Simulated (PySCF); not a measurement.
C5H10BNO.
Cartesian coordinates in Å at the PBE0-D3(BJ)/def2-SVP level; atoms count from 1:
```xyz
18
C5H10BNO angstrom
C      3.4011   -0.5716   -0.3568
C      2.0911    0.0543   -0.3908
C      0.9928    0.5820   -0.4207
B     -0.4059    1.2392   -0.4607
N     -0.5996    2.4405   -1.1631
O     -1.4857    0.6867    0.1724
C     -1.4212   -0.5422    0.8551
C     -1.6879   -1.7085   -0.0718
H      3.3290   -1.6360   -0.0814
H      4.0538   -0.0777    0.3802
H      3.8980   -0.5084   -1.3381
H     -1.5031    2.8914   -1.2091
H      0.1466    2.9192   -1.6438
H     -0.4364   -0.6609    1.3416
H     -2.1812   -0.5071    1.6530
H     -2.6566   -1.5853   -0.5795
H     -0.9020   -1.7793   -0.8398
H     -1.7076   -2.6559    0.4887
```

Linear response at PBE0/def2-SVPD (PySCF, frozen core in the response, non-relativistic). One conformer (not necessarily the lowest) at the PBE0-D3(BJ)/def2-SVP geometry, without solvent, vibrations or thermal averaging.

Static isotropic polarisability: 88.50 au (13.11 Å³), principal values 66.9, 87.7, 111.0 au.

(1) What is the polarisability at 1064 nm and at the sodium D line?

(2) What is the isotropic C6 coefficient between two such molecules, C6 = (3/π)∫α(iω)² dω?

(3) Which effective excitation energy ω̄ makes London's formula C6 = (3/4)α²ω̄ exact here?

(4) The lowest 6 singlets have (eV, f): 5.65, 0.000; 6.14, 0.078; 6.50, 0.005; 6.63, 0.086; 6.68, 0.025; 6.86, 0.031. What share of the static polarisability do they carry in the sum over states α = Σ f/ω²?

(5) How anisotropic is the static polarisability, by Δα² = ½[(α1 − α2)² + (α2 − α3)² + (α3 − α1)²]?

(6) What n − 1 at the D line would an ideal gas of it have at 273.15 K and 1 atm (2.6868 × 10¹⁹ cm⁻³), by n − 1 = 2π·N·α′?

(7) How many electrons N does the Slater–Kirkwood formula C6 = (3/4)·√N·α^(3/2) need to give this C6?

## Answers

(1) 89.34 au at 1064 nm (+0.9 %), 91.34 au at 589.3 nm (+3.2 %). The rise at 589.3 nm is 3.39 times that at 1064 nm; a pure ω² law gives 3.26. The lowest singlet lies at 219 nm, shorter than both wavelengths.

(2) 3138 au (Eh·bohr⁶) by a ten-point quadrature over imaginary frequencies, which is 1880 eV·Å⁶ or 181 J·nm⁶/mol.

(3) ω̄ = 4·C6/(3α²) = 0.534 Eh = 14.5 eV. A one-pole form α(ω) = α/(1 − ω²/ω̄²) fitted to the 1064 nm value gives 12.0 eV.

(4) 3.98 au, 4.5 % of α; the largest term, 1.54 au, is that of the state at 6.14 eV. Their oscillator strengths add up to 0.23. Higher states carry the rest.

(5) Δα = 38.2 au, or 0.43 of the isotropic value.

(6) 22.85 × 10⁻⁴, a formal value whether or not that pressure can be reached.

(7) N = (4·C6/3)²/α³ = 25.3; the species has 60 electrons in all.

Time: 57 s of wall time; peak memory 1.1 GiB. Hardware: one thread of an Intel Xeon Platinum 8488C, on a shared host. This is the whole response run at PBE0/def2-SVPD, SCF included.
